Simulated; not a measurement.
Gas-phase reaction 2 R1 → P1, each structure at its B3LYP-D3(BJ)/def2-TZVP stationary point, reached from a drawn start (curvature not checked).
R1, H2 (SMILES [H][H]) (charge 0, multiplicity 1):
```
atom   x (Å)   y (Å)    z (Å)
----  ------  ------  -------
H     0.0000  0.0000   0.3720
H     0.0000  0.0000  -0.3720
```
P1, H4 (SMILES [H][H].[H][H]) (charge 0, multiplicity 1):
```xyz
4

H     -1.859     0.000    -0.372
H     -1.859     0.000     0.372
H      1.859     0.000    -0.372
H      1.859     0.000     0.372
```

P less R. No zero-point or thermal terms. One arrangement of each flexible species, with no search for the lowest. No counterpoise correction.

Run with Gaussian orbitals. No computed number here is a measurement.

Total energies in hartree:

```tsv
structure	PBE/def2-TZVPPD	PBE0/def2-TZVPPD	CCSD(T)/aug-cc-pVQZ
R1	-1.166125	-1.168497	-1.173865
P1	-2.332348	-2.337049	-2.347784
```

Problem. Work out the reaction energy at each level in kcal/mol (1 hartree = 627.50947 kcal/mol), and say how far PBE/def2-TZVPPD lies from CCSD(T)/aug-cc-pVQZ.

Solution. 
- PBE/def2-TZVPPD: (-2.332348) − 2 × (-1.166125) = -0.000098 hartree = -0.06 kcal/mol
- PBE0/def2-TZVPPD: (-2.337049) − 2 × (-1.168497) = -0.000055 hartree = -0.03 kcal/mol
- CCSD(T)/aug-cc-pVQZ: (-2.347784) − 2 × (-1.173865) = -0.000054 hartree = -0.03 kcal/mol
PBE/def2-TZVPPD less CCSD(T)/aug-cc-pVQZ: -0.03 kcal/mol. CCSD(T)/aug-cc-pVQZ is the level counted from, the highest shown, and no exact or measured value.
